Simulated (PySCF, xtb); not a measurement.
Ga(OH)2(SMe) (CH₅GaO₂S), SMILES C[S][Ga]([OH])[OH].

GFN2-xTB (xtb) at its own geometry gives an orbital gap of 2.90 eV and a dipole moment of 2.74 D.

Geometry: B3LYP-D3(BJ)/def2-SVP. The structure was generated by enumeration; whether it is a known compound was not checked. One conformer was computed; it need not be the lowest.

Q: What does PySCF with B3LYP/def2-TZVP give? (An estimate is asked for; the answer gives what the named calculation found.)

A: gap 5.65 eV (levels -6.87 and -1.22 eV), dipole 2.39 D.
